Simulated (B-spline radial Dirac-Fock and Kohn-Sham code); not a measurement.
X-ray scattering factor of Np²²⁺

System: the Np²²⁺ ion, 1s2 2s2 2p6 3s2 3p6 3d10 4s2 4p6 4d10 4f14 5s2 5p6 5d3.

Calculated with a radial atomic solver, using relativistic Hartree-Fock (Dirac-Fock) wave functions, averaged over the configuration. f₀ is the Fourier transform of the spherical electron density, S the Waller-Hartree incoherent function, and s = sin θ/λ.

```
s (Å⁻¹)      f₀       S
      0  71.000   0.000
   0.05  70.803   0.167
   0.07  70.614   0.326
   0.08  70.497   0.425
    0.1  70.217   0.659
   0.12  69.878   0.939
   0.14  69.482   1.264
   0.17  68.785   1.827
    0.2  67.972   2.470
   0.24  66.724   3.432
    0.3  64.550   5.038
   0.36  62.092   6.761
   0.43  58.990   8.829
   0.52  54.835  11.475
   0.62  50.269  14.330
   0.75  44.760  17.868
   0.91  38.917  21.880
    1.1  33.275  26.018
   1.32  28.080  30.019
    1.6  22.958  34.368
   1.92  18.774  38.774
   2.32  15.516  43.645
    2.8  13.199  48.510
```

f₀ starts at the number of electrons, 71, and has fallen to half at s ≈ 1.03 Å⁻¹. The sum of ⟨r²⟩ over the electrons is 10.75 bohr².
